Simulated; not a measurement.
Reactions of CH7NSiTe (`N[SiH2]C[TeH]`).

Gas-phase electronic energies from the program, PBE0-D4/def2-TZVP geometries. CCSD(T)/CBS adds triple-zeta CCSD(T) − MP2 to the extrapolated MP2 energy (def2 sets, frozen cores). This one scheme is used for every species. Functionals use def2-TZVPP. Triplets are unrestricted, without spin–orbit coupling. Elements past krypton have def2 core potentials. For Se, Te outer-core shells are correlated without core-valence functions, which leaves a few kJ/mol of doubt a bond. Scalar relativity is left out up to krypton. Each species was taken in one conformer, which may not be the lowest.

```json
{"reaction": "`N[SiH2]C[TeH]` + `OCF` → `OC(F)[TeH]` + `C[SiH2]N`", "CCSD(T)/CBS(def2) (kJ/mol)": "19"}
{"reaction": "`N[SiH2]C[TeH]` + `C=[Se]` → `[Se]=C[TeH]` + `C[SiH2]N`", "CCSD(T)/CBS(def2) (kJ/mol)": "-20"}
{"reaction": "`N[SiH2]C[TeH]` + `F[SiH2]SS` → `N[SiH2]S[SiH2]F` + `SC[TeH]`", "CCSD(T)/CBS(def2) (kJ/mol)": "?"}
{"reaction": "`N[SiH2]C[TeH]` + PH₃ → `P[TeH]` + `C[SiH2]N`", "CCSD(T)/CBS(def2) (kJ/mol)": "-57"}
{"reaction": "`N[SiH2]C[TeH]` → `[CH2]` (triplet) + `N[SiH2][TeH]`", "CCSD(T)/CBS(def2) (kJ/mol)": "387"}
{"reaction": "`N[SiH2]C[TeH]` + H–F → `F[SiH2]C[TeH]` + NH₃", "CCSD(T)/CBS(def2) (kJ/mol)": "-83"}
{"reaction": "`N[SiH2]C[TeH]` + silanol → `[SiH3]OC[TeH]` + `N[SiH3]`", "CCSD(T)/CBS(def2) (kJ/mol)": "108"}
{"reaction": "`N[SiH2]C[TeH]` + `[SiH3]C(Cl)Cl` → `[SiH3]C(Cl)(Cl)[TeH]` + `C[SiH2]N`", "CCSD(T)/CBS(def2) (kJ/mol)": "?"}
{"reaction": "`N[SiH2]C[TeH]` + H₂O → `O[SiH2]C[TeH]` + NH₃", "CCSD(T)/CBS(def2) (kJ/mol)": "?"}
{"reaction": "`N[SiH2]C[TeH]` → `C[SiH](N)[TeH]`", "CCSD(T)/CBS(def2) (kJ/mol)": "-96"}
```

Fill in the missing values. (An estimate is asked.)

The program gave: `N[SiH2]C[TeH]` + `F[SiH2]SS` → `N[SiH2]S[SiH2]F` + `SC[TeH]`: -54.1 kJ/mol; `N[SiH2]C[TeH]` + `[SiH3]C(Cl)Cl` → `[SiH3]C(Cl)(Cl)[TeH]` + `C[SiH2]N`: +10.4 kJ/mol; `N[SiH2]C[TeH]` + H₂O → `O[SiH2]C[TeH]` + NH₃: -45.0 kJ/mol.

Largest T1 diagnostic: 0.015, for `[Se]=C[TeH]`.

Wall times of runs on species here (2 to 11 atoms): PBE0-D4/def2-TZVPP single point (24 runs), 0.15 to 5.5 s each; PBE0-D4/def2-TZVP relaxation (24 runs), 0.76 s to 3.1 min each; PBE0-D4/def2-TZVP vibrational analysis (19 runs), 0.8 s to 4.6 min each; CCSD(T)/def2-TZVPP single point (24 runs), 0.25 s to 3.8 min each. They ran on 2 to 4 threads of various AMD EPYC, Arm Neoverse and Intel Xeon processors (where recorded). Some hosts were shared with other jobs. The program was a development build.
